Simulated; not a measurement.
`[CH3][Ge]([CH3])([CH3])[CH3]` + `N#CC1C=CCC1` → `[CH3][Ge]([CH3])([CH3])[C]#N` + `CC1C=CCC1`  (formal exchange of groups at a Ge–C bond)

Gas-phase electronic energies from the program, PBE0-D4/def2-TZVP geometries. CBS: MP2 limit from def2 TZ/QZ plus the TZ coupled-cluster correction, frozen cores. DFT in def2-TZVPP. B3LYP here is the variant with VWN-RPA as its local correlation; programs differ in this. For Ge outer-core shells are correlated without core-valence functions, which leaves a few kJ/mol of doubt a bond. Scalar relativity is left out up to krypton.

Question: Is it downhill or uphill in electronic energy at CCSD(T)/CBS, and by how much? (Estimate.)

Answer: the program gave: Downhill: ΔE = -22.8 kJ/mol.

Question: What do these levels give: revPBE-D4, B97M-V, ωB97M-V, PBE, B3LYP, r2SCANh, CCSD(T)/def2-SVP, CCSD(T)/def2-TZVPP, MP2/def2-QZVPP, SCS-MP2/def2-QZVPP, HF/CBS(def2), CCSD/CBS(def2)? (Estimate.)

Answer: the program gave: revPBE-D4 -16.5, B97M-V -20.0, ωB97M-V -21.6, PBE -14.4, B3LYP -18.9, r2SCANh -17.6, CCSD(T)/def2-SVP -26.5, CCSD(T)/def2-TZVPP -23.7, MP2/def2-QZVPP -22.1, SCS-MP2/def2-QZVPP -24.7, HF/CBS(def2) -27.9, CCSD/CBS(def2) -23.2 kJ/mol.

Largest T1 diagnostic among the species: 0.012.

Leaving LDA and LC-ωPBE aside and taking each functional with its dispersion term where it has one, the values, not all of them listed here, spread over 7.5 kJ/mol, from BHLYP-D4 to PBE-D4. LDA lies +3.1 kJ/mol from PBE without D4. From BLYP to BHLYP (50 % exact exchange), in def2-TZVPP and without D4, ΔE moves by −4.3 kJ/mol. At CCSD(T), def2-SVP lies −3.6 kJ/mol from the extrapolated value and def2-TZVPP −0.8 kJ/mol.

Wall times of runs on species here (14 to 17 atoms): revPBE-D4/def2-TZVPP single point (4 runs), 2.4 to 7 s each on 2 threads, plus one NVIDIA H100 GPU for 3 of the runs; PBE0-D4/def2-TZVP vibrational analysis (3 runs), 1.7 to 6 min each on one NVIDIA H100 GPU, with 2 threads. The processor was AMD EPYC 7R13 (where recorded). Some hosts and some GPUs were shared with other jobs. The program was a development build.
